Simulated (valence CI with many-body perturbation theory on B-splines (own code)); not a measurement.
# Energy levels of Hs³⁵⁺

Level of theory: relativistic CI+MBPT: five valence electrons over a frozen Dirac-Fock core [Xe] 4f14, radial functions for each j: 7 s, 7 p, 8 d, 6 f, 4 g, 1 h, with the one-electron correlation potential Σ1 (screened to all orders), the two-electron term Σ2, the three-electron term Σ3, Breit, model QED; selected single and double excitations, second order for the rest (own B-spline code, finite nucleus).

The last digits are not significant, and no measured levels were compared; by estimate large intervals hold to a few tenths of a per cent, small ones and those within an open d or f shell to about a per cent. The list stops below the first excitations out of the core. Only levels of the ground parity were solved; by the run's estimate the other parity begins above the list, which can be wrong where configurations are misplaced.

Levels 1 to 36 of 36, with energies above the lowest level, (5d3/2^4 5d5/2) J=5/2. "Leading %" is the weight of the configuration and term that name the level; weights of strongly mixed levels are sums over their largest components and can fall short. In the jj column 3d3/2^4 stands for four electrons in 3d with j = 3/2. Lifetimes count E1, E2, E3, M1 and M2 decay at the calculated energies, and are blank where another channel may lead or the interval is too uncertain; long ones can be off by a factor of two.

| No. | Configuration | Term | J | E (cm⁻¹) | Leading % | Leading jj | Lifetime |
| --- | --- | --- | --- | --- | --- | --- | --- |
| 1 | 5d⁵ | ²D | 5/2 | 0 | 27 | 5d3/2^4 5d5/2 (98 %) |  |
| 2 | 5d⁵ | ⁶S | 5/2 | 218100 | 32 | 5d3/2^3 5d5/2^2 (97 %) | 3.14 μs |
| 3 | 5d⁵ | ⁴G | 7/2 | 246140 | 30 | 5d3/2^3 5d5/2^2 (99 %) | 6.75 μs |
| 4 | 5d⁵ | ⁴D | 3/2 | 249940 | 38 | 5d3/2^3 5d5/2^2 (99 %) | 3.26 μs |
| 5 | 5d⁵ | ²H | 11/2 | 253350 | 46 | 5d3/2^3 5d5/2^2 (99 %) |  |
| 6 | 5d⁵ | ²G | 9/2 | 263970 | 35 | 5d3/2^3 5d5/2^2 (99 %) | 2.13 ms |
| 7 | 5d⁵ | ²D | 5/2 | 272240 | 38 | 5d3/2^3 5d5/2^2 (98 %) | 147 μs |
| 8 | 5d⁵ | ²S | 1/2 | 281590 | 35 | 5d3/2^3 5d5/2^2 (96 %) | 575 μs |
| 9 | 5d⁵ | ²F | 7/2 | 282200 | 40 | 5d3/2^3 5d5/2^2 (99 %) | 184 μs |
| 10 | 5d⁵ | ²D | 3/2 | 325210 | 65 | 5d3/2^3 5d5/2^2 (96 %) | 40.4 μs |
| 11 | 5d⁵ | ⁶S | 5/2 | 461400 | 38 | 5d3/2^2 5d5/2^3 (97 %) | 1.61 μs |
| 12 | 5d⁵ | ⁴D | 7/2 | 483570 | 52 | 5d3/2^2 5d5/2^3 (99 %) | 2.79 μs |
| 13 | 5d⁵ | ⁴G | 11/2 | 488310 | 51 | 5d3/2^2 5d5/2^3 (99 %) | 4.16 μs |
| 14 | 5d⁵ | ⁴G | 9/2 | 491250 | 64 | 5d3/2^2 5d5/2^3 (99 %) | 4.16 μs |
| 15 | 5d⁵ | ⁴D | 1/2 | 499100 | 79 | 5d3/2^2 5d5/2^3 (99 %) | 2.23 μs |
| 16 | 5d⁵ | ²I | 13/2 | 503660 | 100 | 5d3/2^2 5d5/2^3 (100 %) | 20.7 μs |
| 17 | 5d⁵ | ⁴P | 3/2 | 505320 | 53 | 5d3/2^2 5d5/2^3 (99 %) | 1.70 μs |
| 18 | 5d⁵ | ²F | 5/2 | 506940 | 42 | 5d3/2^2 5d5/2^3 (99 %) | 2.99 μs |
| 19 | 5d⁵ | ²H | 9/2 | 522920 | 52 | 5d3/2^2 5d5/2^3 (100 %) | 2.65 μs |
| 20 | 5d⁵ | ²G | 7/2 | 527050 | 61 | 5d3/2^2 5d5/2^3 (99 %) | 8.37 μs |
| 21 | 5d⁵ | ⁴F | 5/2 | 529690 | 65 | 5d3/2^2 5d5/2^3 (99 %) | 2.46 μs |
| 22 | 5d⁵ | ²D | 3/2 | 530240 | 82 | 5d3/2^2 5d5/2^3 (96 %) | 6.26 μs |
| 23 | 5d⁵ | ⁴P | 1/2 | 544750 | 49 | 5d3/2^2 5d5/2^3 (94 %) | 3.48 μs |
| 24 | 5d⁵ | ²G | 7/2 | 547930 | 49 | 5d3/2^2 5d5/2^3 (98 %) | 4.97 μs |
| 25 | 5d⁵ | ²G | 9/2 | 567940 | 81 | 5d3/2^2 5d5/2^3 (99 %) | 9.12 μs |
| 26 | 5d⁵ | ²P | 3/2 | 598920 | 74 | 5d3/2^2 5d5/2^3 (98 %) | 8.52 μs |
| 27 | 5d⁵ | ²D | 5/2 | 611040 | 82 | 5d3/2^2 5d5/2^3 (97 %) | 5.36 μs |
| 28 | 5d⁵ | ⁴P | 5/2 | 732960 | 33 | 5d3/2 5d5/2^4 (98 %) | 1.09 μs |
| 29 | 5d⁵ | ²F | 7/2 | 756160 | 28 | 5d3/2 5d5/2^4 (99 %) | 1.58 μs |
| 30 | 5d⁵ | ⁴D | 3/2 | 761330 | 32 | 5d3/2 5d5/2^4 (99 %) | 1.28 μs |
| 31 | 5d⁵ | ²H | 11/2 | 763580 | 53 | 5d3/2 5d5/2^4 (99 %) | 2.04 μs |
| 32 | 5d⁵ | ²G | 9/2 | 776630 | 49 | 5d3/2 5d5/2^4 (98 %) | 2.21 μs |
| 33 | 5d⁵ | ²D | 5/2 | 786710 | 56 | 5d3/2 5d5/2^4 (98 %) | 2.03 μs |
| 34 | 5d⁵ | ²G | 7/2 | 794040 | 48 | 5d3/2 5d5/2^4 (99 %) | 2.19 μs |
| 35 | 5d⁵ | ²P | 1/2 | 806120 | 40 | 5d3/2 5d5/2^4 (96 %) | 2.16 μs |
| 36 | 5d⁵ | ²D | 3/2 | 847040 | 73 | 5d3/2 5d5/2^4 (97 %) | 1.77 μs |

The ionisation energy to 5d⁴ ³P0 of the next ion comes out as 1181 eV (NIST: 1180 ± 5 eV (theoretical)). All 36 levels together are meant to be complete up to 965630 cm⁻¹.

Timing: the run behind this took 5.2 min of wall time on one thread of Arm Neoverse V1. The host was shared with other jobs.
